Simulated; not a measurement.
# Worked example: the step energy

An elementary step of CH₆AlClO, closed shell (CH₄AlClO ([CH3][Al]([OH])[Cl]) + H₂ → CH₄AlCl ([CH3][AlH][Cl]) + H₂O (still joined by a long Al–O bond); Al–O, H–H broken or loosened, Al–H, O–H formed or tightened). “Start” and “end” are the PBE0-D4/def2-TZVP structures reached by relaxing down either side of its saddle point, with the molecules still in contact.

Computed with an electronic-structure code (basis: def2-TZVPP and def2-QZVPP); correlated methods freeze the cores.

Energies in eV:

| quantity | end | start |
| --- | --- | --- |
| Hartree–Fock, triple zeta (X = 3) | -22254.03387 | -22254.33690 |
| Hartree–Fock, quadruple zeta (X = 4) | -22254.73397 | -22255.05015 |
| MP2 correlation, X = 3 | -19.43384 | -19.55787 |
| MP2 correlation, X = 4 | -21.03971 | -21.16440 |
| CCSD(T) correlation, X = 3 | -21.40386 | -21.46586 |

(1) Work out the step energy at the basis limit: extrapolate Hartree–Fock as E(X) = E∞ + A exp(−7.88 √X) and the MP2 correlation as E(X) = E∞ + B X^−2.97 (the exponents that Neese and Valeev fitted for def2-TZVPP and QZVPP), then add CCSD(T) − MP2 in triple zeta.

The T1 diagnostic stays at or below 0.011.

Answers

(1) Each step is linear, so take the differences first (end − start): Hartree–Fock 0.30303 (X = 3) and 0.31618 (X = 4); MP2 correlation 0.12403 and 0.12469; CCSD(T) correlation 0.06200.
Two points give E∞ = E(4) + w [E(4) − E(3)], with w = 1/(exp(7.88 (2 − √3)) − 1) = 0.1377 for Hartree–Fock and w = 1/((4/3)^2.97 − 1) = 0.7407 for the correlation.
Hartree–Fock: 0.31618 + 0.1377 × 0.01315 = 0.3180 eV.
MP2 correlation: 0.12469 + 0.7407 × 0.00066 = 0.1252 eV.
CCSD(T) − MP2: 0.06200 − 0.12403 = -0.0620 eV.
Sum: 0.3180 + 0.1252 + (-0.0620) = 0.3812 eV, or 8.79 kcal/mol. Plain CCSD(T) in triple zeta gives 0.3650 eV, so the larger basis shifts the result by 0.0162 eV.

Labels in which every atom is bracketed show which atoms are joined, not bond orders.

For scale, one of the runs: CCSD(T)/def2-TZVPP, 230 basis functions, launched by `dft run in.yaml --threads 4 --pin off --events-out ev --progress --plain --max-ram 9574MiB`. Time: 69 s of wall clock on 4 CPU threads of an Arm Neoverse V1; the host was shared. Peak host memory: 3.8 GiB.
